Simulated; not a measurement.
Consider the formal exchange of groups at a Ga–C bond: `[CH3][Ga]([CH3])[SiH3]` + `CCCCCCC=O` → `[CH3][GaH][SiH3]` + `CCCCCCCC=O`.

Gas-phase electronic energies from the program, PBE0-D4/def2-TZVP geometries. CBS: MP2 limit from def2 TZ/QZ plus the TZ coupled-cluster correction, frozen cores. For Ga outer-core shells are correlated without core-valence functions, which leaves a few kJ/mol of doubt a bond. Scalar relativity is left out up to krypton. One conformer a species, not always the lowest.

| species | CCSD(T)/CBS(def2) energy (Eh) |
| --- | --- |
| `[CH3][Ga]([CH3])[SiH3]` | -2294.54336 |
| `CCCCCCC=O` | -349.97245 |
| `[CH3][GaH][SiH3]` | -2255.26825 |
| `CCCCCCCC=O` | -389.23254 |

(1) Work out ΔE.

Largest T1 diagnostic among the species: 0.012.

Results:

(1) ΔE = (-2255.26825) + (-389.23254) − (-2294.54336) − (-349.97245) = 0.01502 Eh = +39.4 kJ/mol.

In def2-TZVPP, CCSD(T) changes the Hartree–Fock value by +9.5 kJ/mol (the triples alone add +1.1 kJ/mol) and MP2 changes it by +13.3 kJ/mol. From BLYP to BHLYP (50 % exact exchange), in def2-TZVPP and without D4, ΔE moves by −5.2 kJ/mol.

Wall-clock times of runs on species here: PBE0-D4/def2-TZVP vibrational analysis (2 runs), 2.5 to 3.9 min each. They ran on 2 to 4 threads of Arm Neoverse V1 (where recorded). Some shared hosts; development build.
